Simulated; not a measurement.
One start relaxed at several levels (unnamed code in def2-TZVP with def2 ECPs; PBE unrestricted, r2SCAN unrestricted, B3LYP (VWN5) unrestricted, PBE0 unrestricted): [HfCl3]+, multiplicity 1.

```xyz
4

Hf     0.1780     0.5932     0.3864
Cl     1.8763    -0.4736    -0.5772
Cl    -0.8121    -0.9761     1.5363
Cl    -1.2423     0.8565    -1.3455
```
Charge +1, spin multiplicity 1.

Bonds are judged by distance (1.2 times the sum of covalent radii, 1.32 for bridging hydrogen, 1.5 where pieces are held stiffly; atoms across a flat four-ring of two O, N, S or halogen bridges, and doubly bridged s-block atoms, are not joined).

| level | first stationary point | lowering from it (kcal/mol) | final structure | point group | Cl–Hf bonds (Å) | lowest mode (cm⁻¹) | rough cost (core-s, shared machine) |
|---|---|---|---|---|---|---|---|
| PBE | minimum | 0.0 | same bonds, pyramidal, angles summing to 323° | C3v | 2.268 | 90 | 200 |
| r2SCAN | minimum | 0.0 | same bonds, pyramidal, angles summing to 325° | C3v | 2.262 | 88 | 300 |
| B3LYP (VWN5) | minimum | 0.0 | same bonds, pyramidal, angles summing to 330° | C3v | 2.274 | 82 | 300 |
| PBE0 | minimum | 0.0 | same bonds, pyramidal, angles summing to 328° | C3v | 2.256 | 84 | 300 |

No other multiplicity that converged ends lower. At the end point <S²> = 0.00. Spin–orbit coupling is left out, which matters for heavy atoms.
